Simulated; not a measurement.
Relaxation of C2H7AlClNOSi (14 atoms, charge 0, multiplicity 1), to a largest force component of 0.015 eV/Å in at most 40 steps.

All numbers below come from RKS r2SCAN-D4/6-31G.

```xyz
14
Properties=species:S:1:pos:R:3
C -2.078 0.586 -0.046
Si -0.268 0.499 -0.031
Cl 0.493 2.394 0.401
C 0.390 -0.029 -1.700
O -0.049 -1.117 -2.170
N 0.214 -0.672 1.225
Al 2.149 -0.864 1.257
H -2.523 -0.345 -0.302
H -2.431 1.382 -0.788
H -2.486 0.966 0.959
H 0.974 0.593 -2.248
H -0.155 -1.605 0.953
H 2.884 -0.532 2.578
H 2.873 -1.284 -0.057
```

Question: Where does it end, and by what steps?

Answer: It did not converge within its limit. Limits of this set-up: no polarisation functions. After 39 steps the energy has fallen by 1.605 eV; H12 moved furthest, 1.49 Å.

```
step  energy less start (eV)  largest force component (eV/Å)  accepted
   0                  0.0000                           3.114       yes
   2                 -0.6724                           3.390       yes
   4                 -1.1731                           1.444       yes
   6                 -1.4205                           0.584       yes
   8                 -1.5499                           0.137       yes
  10                 -1.5783                           0.418       yes
  12                 -1.5899                           0.156       yes
  14                 -1.5984                           0.069       yes
  16                 -1.6007                           0.069       yes
  18                 -1.6017                           0.034       yes
  20                 -1.6005                           0.102        no
  22                 -1.6023                           0.032       yes
  24                 -1.6027                           0.037       yes
  26                 -1.6028                           0.079       yes
  28                 -1.6029                           0.052       yes
  30                 -1.6030                           0.036       yes
  32                 -1.6032                           0.038       yes
  34                 -1.6034                           0.114       yes
  36                 -1.6034                           0.149        no
  38                 -1.6045                           0.041       yes
  39                 -1.6047                           0.047       yes
```

```xyz
14
Properties=species:S:1:pos:R:3
C -2.168 0.514 -0.064
Si -0.278 0.554 -0.084
Cl 0.362 2.674 0.047
C 0.445 -0.036 -1.795
O 0.237 -1.202 -2.169
N 0.441 -0.414 1.196
Al 2.131 -1.082 1.179
H -2.508 -0.506 -0.279
H -2.579 1.190 -0.820
H -2.554 0.821 0.914
H 1.011 0.677 -2.430
H -0.145 -0.556 2.017
H 2.608 -1.935 2.445
H 2.985 -0.728 -0.126
```

The run took 3.9 min on 2 threads of Arm Neoverse V2, with other jobs on the host, peak memory 0.25 GiB.
